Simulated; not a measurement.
Hg+, configuration [Xe] 4f14 5d10 6s1.

All-electron calculation, scalar-relativistic Kohn-Sham, revPBE, spin-polarised, spherical densities, finite nucleus; open shells are filled with parallel spins first (spin-orbit coupling, left out, can overturn this in heavy ions); Fermi nuclear charge, rms radius 5.4648 fm. Program: a radial shooting solver on a logarithmic mesh with Libxc functionals.

Energy parts (hartree):
| part | energy |
|---|---|
| total | -19617.9897 |
| kinetic | 22008.9915 |
| electron-nucleus | -48835.5365 |
| Hartree | 7578.9887 |
| exchange-correlation | -370.4333 |

Orbitals (lengths in bohr, moments of r in powers of bohr; <r^-3> diverges for s and p1/2):
orbital  occ.  eigenvalue (hartree)  <r^-3>
1s up       1             -3055.582       -
1s down     1             -3055.581       -
2s up       1             -541.8626       -
2s down     1             -541.8624       -
2p up       3             -467.4490   26780
2p down     3             -467.4489   26780
3s up       1             -128.8398       -
3s down     1             -128.8394       -
3p up       3             -107.3279    6155
3p down     3             -107.3275    6155
3d up       5             -84.65799   759.0
3d down     5             -84.65775   759.0
4s up       1             -28.58462       -
4s down     1             -28.58410       -
4p up       3             -21.52905    1491
4p down     3             -21.52841    1491
4d up       5             -13.14551   161.4
4d down     5             -13.14473   161.5
5s up       1              -4.66877       -
5s down     1              -4.66817       -
4f up       7              -3.85194   31.71
4f down     7              -3.85109   31.72
5p up       3              -2.77621   258.5
5p down     3              -2.77465   258.9
5d up       5              -0.69521   15.55
5d down     5              -0.68294   15.89
6s up       1              -0.55084       -
6s down     0              -0.51829       -

The highest occupied level is 6s up at -14.989 eV. The electron density at the nucleus is 2.502e+06 e/bohr^3 (large components only). The density falls to 0.001 e/bohr^3 at r = 3.89 bohr. Summed over all electrons, <r^2> = 50.30 bohr^2, which gives a Langevin (diamagnetic) susceptibility term of -39.8 x 10^-6 cm^3/mol. The spin density at the nucleus is 186.4 e/bohr^3 (1s 0.6, 2s 0.3, 3s 0.1, 4s -0.1, 5s 0.3, 6s 185.3).

Timing: the calculation behind this took 0.26 s on one thread (processor not recorded).
